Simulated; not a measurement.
Calculated with a radial shooting solver on a logarithmic mesh with Libxc functionals: scalar-relativistic Kohn-Sham, PBE, spin-polarised, spherical densities, finite nucleus; open shells are filled with parallel spins first (spin-orbit coupling, left out, can overturn this in heavy ions); Fermi nuclear charge, rms radius of each element as measured or else 0.836 A^(1/3) + 0.57 fm. Each species is in its NIST ground configuration. Rank Sg3+, Cr3+, W3+, Mo3+ by mean radius of the outermost orbital (bohr), largest first.

Answer. Sg3+ 1.97, W3+ 1.75, Mo3+ 1.60, Cr3+ 1.10.

Time and hardware: 8 timed runs behind this needed 0.13 to 0.39 s of wall time each (median 0.23 s), on one thread (processor not recorded).
